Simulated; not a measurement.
Dispersion coefficients C6 (hartree bohr^6) between ground-configuration atoms and ions, from the Casimir-Polder integral (3/pi) of alpha_A(iw) alpha_B(iw). All-electron calculation, scalar-relativistic Kohn-Sham, LDA (Slater exchange, VWN5 correlation), spin-unpolarised, spherical densities, finite nucleus; Fermi nuclear charge, rms radius of each element as measured or else 0.836 A^(1/3) + 0.57 fm. Program: a radial shooting solver on a logarithmic mesh with Libxc functionals. Response by self-consistent Sternheimer equations with the Hartree and adiabatic LDA kernel, the relativistic mass of each level held fixed and spin-orbit coupling left out. For heavy and open-shell atoms this level of theory can miss by tens of per cent.

C6      Pm+     Cu    In+     Lr   Xe2+    Th+    F2+
Pm+   709.6
Cu    417.4  250.7
In+   308.6  190.8  155.4
Lr     1368  792.5  568.6   2680
Xe2+  212.7  134.4  116.2  380.8  91.78
Th+   894.4  538.8  411.7   1695  290.8   1159
F2+   23.23  14.78  13.63  40.22  11.34  31.96  1.550

Static polarisabilities (bohr^3): Pm+ ([Xe] 4f5 6s1) 78.96, Cu ([Ar] 3d10 4s1) 39.18, In+ ([Kr] 4d10 5s2) 22.76, Lr ([Rn] 5f14 7s2 7p1) 181.7, Xe2+ ([Kr] 4d10 5s2 5p4) 12.76, Th+ ([Rn] 6d1 7s2) 81.92, F2+ ([He] 2s2 2p3) 1.175. The combination rule 2 Ca Cb / ((alpha_b/alpha_a) Ca + (alpha_a/alpha_b) Cb) gives 276.4 for Th+-Xe2+, against 290.8 from the integral.

Timing: 7 timed runs behind this needed 0.2 to 1.9 s of wall time each (median 0.93 s), on one thread (processor not recorded).
